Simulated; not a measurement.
Question: These are the eigenvalues of the occupied orbitals of an atom or ion with whole-number occupations (hartree). Calculated with a radial shooting solver on a logarithmic mesh with Libxc functionals: scalar-relativistic Kohn-Sham, PBE, spin-polarised, spherical densities, finite nucleus; Fermi nuclear charge, rms radius of each element as measured or else 0.836 A^(1/3) + 0.57 fm.

1s up: -6091.324
1s down: -6089.616
2s up: -1510.988
2s down: -1507.896
2p up: -1282.625
2p down: -1279.247

Which element is it, and in what charge state? The configuration may be excited. Open shells, if any, are filled with parallel spins first.

Answer: Z = 103, lawrencium, charge +95: Lr95+ in [He] 2s2 2p4. The list shows which subshells hold electrons but not how many an open one holds; the 1s level, -6091.3 hartree, gives Z - s = 110.4 by -(Z - s)^2/2, which with screening and relativity narrows Z to a few neighbours, and the depths of the outer levels then fix element, charge and occupations together.

Timing: the run behind this took 0.09 s of wall time on one thread (processor not recorded).
